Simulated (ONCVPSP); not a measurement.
## Building the ONCV potential for Cf (PBE, fully relativistic).

```json
{
  "Element": "Cf (Z = 98)",
  "Generator": "ONCVPSP 4.0.1",
  "Type": "optimised norm-conserving Vanderbilt (ONCV)",
  "Functional": "PBE",
  "Relativity": "fully relativistic",
  "Frozen core": "[Xe] 4f14 5d10 5f9",
  "Valence charge": "11",
  "Reference configuration": "6s2 6p6 6d1 7s2",
  "Partial waves": "6s+7s: rc 2.45 bohr, ncon 4, nbas 7, qcut 6 1/bohr, 3 projectors, debl 1.9 Ha; 6p: rc 2.35 bohr, ncon 4, nbas 7, qcut 6.4 1/bohr, 2 projectors, debl 3.5 Ha; 6d: rc 2.80 bohr, ncon 4, nbas 8, qcut 3.1 1/bohr, 2 projectors, debl 2.3 Ha",
  "Local potential": "polynomial inside 2.00 bohr (lpopt 5, dvloc0 0 Ha)",
  "Core correction": "Teter function, fcfact 2.5, rcfact 1.25"
}
```

Open shells are filled in proportion to 2j + 1.

All-electron outer shells of the reference configuration (PBE, scalar-relativistic, ld1.x):

```
shell  level (eV)  outermost node (bohr)  outermost maximum (bohr)
   6s      -60.13                   0.69                      1.18
   6p      -27.11                   0.79                      1.42
   5f       -8.32                   0.38                      0.86
   7s       -4.69                   1.54                      3.13
   6d       -1.81                   0.94                      2.20
```

(1) Estimate the cutoffs (Ha) at which the residual kinetic energy of the hardest occupied pseudo-wave falls to 1 and 0.1 mHa per electron.

(2) What does a ghost test show?

Results:

(1) 12 Ha and 27 Ha.

(2) No bound ghost flagged; GHOST(+) flagged for d5/2 at 385.3 eV.

Its largest configuration-test error is +5.6 meV (6s2 6p6 6d1 7s1). 2 of 4 tests not solved or not reliable.

The ONCVPSP run behind this took 9.7 s of wall time on one thread (processor not recorded).
